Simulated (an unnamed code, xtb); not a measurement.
# CHAlO2: which of two structures lies lower

We compare I, a singlet given by its coordinates, with II, `O=C[O][Al]`, a singlet. Both are isolated molecules in the gas phase, relaxed with PBE0-D3(BJ)/pcseg-1; the shapes shown needn't be the lowest conformers.

I (Å):

```yaml
atoms:
  - { symbol: C, position_ang: [-0.0969, 0.1388, 0.2017] }
  - { symbol: Al, position_ang: [1.2215, 1.7182, 1.4295] }
  - { symbol: O, position_ang: [1.0347, -0.1914, 0.6511] }
  - { symbol: O, position_ang: [-0.5295, 1.3067, 0.4027] }
  - { symbol: H, position_ang: [-0.7043, -0.5892, -0.3634] }
```

Close contacts (Å): C1–O3 1.26, C1–O4 1.26, Al2–O3 2.07, Al2–O4 2.07, C1–H5 1.10.

II (Å):

```yaml
atoms:
  - { symbol: C, position_ang: [-0.2079, 0.0630, 0.3312] }
  - { symbol: Al, position_ang: [1.6885, 2.0275, 1.1599] }
  - { symbol: O, position_ang: [-0.5328, -0.3024, 1.4313] }
  - { symbol: O, position_ang: [0.6885, 1.0072, 0.0787] }
  - { symbol: H, position_ang: [-0.6348, -0.3621, -0.5969] }
```

Which of the two would you expect CCSD(T)/def2-TZVPP electronic energies to favour?

Structure I; the calculation gives E(II) − E(I) = +11.4 kJ/mol.

How the difference moves with the method:

```
              level             geometry  E(II) − E(I) (kJ/mol)  departure from the last row (kJ/mol)  job, with rough time for the two
PBE0-D3(BJ)/pcseg-1  PBE0-D3(BJ)/pcseg-1                   +10.1                                  −1.3                optimisation, 18 s
      HF/def2-TZVPP  PBE0-D3(BJ)/pcseg-1                    −2.6                                 −14.1           part of the CCSD(T) run
     MP2/def2-TZVPP  PBE0-D3(BJ)/pcseg-1                   +12.9                                  +1.4           part of the CCSD(T) run
 CCSD(T)/def2-TZVPP  PBE0-D3(BJ)/pcseg-1                   +11.4                                                      single point, 25 s
```

HF/def2-TZVPP puts the two in the other order. The largest departure from CCSD(T)/def2-TZVPP is that of HF/def2-TZVPP, 14.1 kJ/mol. Levels run at GFN2-xTB geometries aren't shown.

With harmonic frequencies from PBE0-D3(BJ)/pcseg-1 (ideal gas, rigid rotor, one conformer each, 298.15 K, 1 atm): on the last row, ΔE + ΔZPE = +11.1 kJ/mol. A mode under 50 cm⁻¹ makes harmonic enthalpies and free energies unreliable, so none is given.

The correlated steps freeze 8 core orbitals. Programs: unnamed code; the last row on 1 thread of AMD EPYC 9R45 96-Core Processor (Zen 5) on a shared host.

Run times: 12 timed runs behind this (inputs of 5 atoms), on one thread of AMD EPYC 9R45 (Zen 5). The machines were shared, so the times are rough. The unnamed code was a development build.
